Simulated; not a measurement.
Reactions of CH5BClN (`CB(N)Cl`).

Program: an electronic-structure code. Geometries: PBE0-D4/def2-TZVP. ΔE: electronic, gas phase. CBS: MP2 limit from def2 TZ/QZ plus the TZ coupled-cluster correction, frozen cores. This one scheme is used for every species. DFT in def2-TZVPP. B3LYP here is the variant with VWN-RPA as its local correlation; programs differ in this. For Br, Se outer-core shells are correlated without core-valence functions, which leaves a few kJ/mol of doubt a bond. Scalar relativity is left out up to krypton. Each species was taken in one conformer, which may not be the lowest.

```tsv
reaction	PBE0-D4 (kcal/mol)	HF/CBS(def2) (kcal/mol)	B2PLYP (kcal/mol)	B3LYP-D4 (kcal/mol)
`CB(N)Cl` + `CBC=[Se]` → `CB(N)C=[Se]` + `CBCl`	1.3	-1.4	0.1	0.3
`CB(N)Cl` + CH₃OH → `COB(C)N` + HCl	-4.3	-5.8	-5.3	-5.8
`CB(N)Cl` + `BO` → `BOB(N)Cl` + CH₄	-20.7	-25.4	-22.2	-22.6
`CB(N)Cl` + silanol → `NB(Cl)O[SiH3]` + CH₄	-25.6	-29.8	-26.9	-27.8
`CB(N)Cl` + NH₃ → `NB(N)Cl` + CH₄	-20.4	-22.8	-21.2	-21.3
`CB(N)Cl` + HBr → `CB(N)Br` + HCl	1.8	2.4	2.0	2.1
`CB(N)Cl` + ethanol → `CCOB(C)Cl` + NH₃	-3.6	-3.6	-4.2	-4.7
```

Question: Give the CCSD(T)/CBS values in the same order. (Estimate.)

Answer: Computed: -0.2, -5.3, -21.5, -26.2, -20.0, 1.1, -5.0 kcal/mol.

Largest T1 diagnostic: 0.018, for `CBC=[Se]`.

Wall times of runs on species here (2 to 14 atoms): PBE0-D4/def2-TZVPP single point (18 runs), 0.2 to 12 s each on 2 to 4 threads, plus one NVIDIA H100 GPU for one of the runs; PBE0-D4/def2-TZVP vibrational analysis (15 runs), 1.5 s to 3.2 min each on 2 to 4 threads. They ran on various AMD EPYC and Arm Neoverse processors (where recorded). Some hosts and some GPUs were shared with other jobs. The program was a development build.
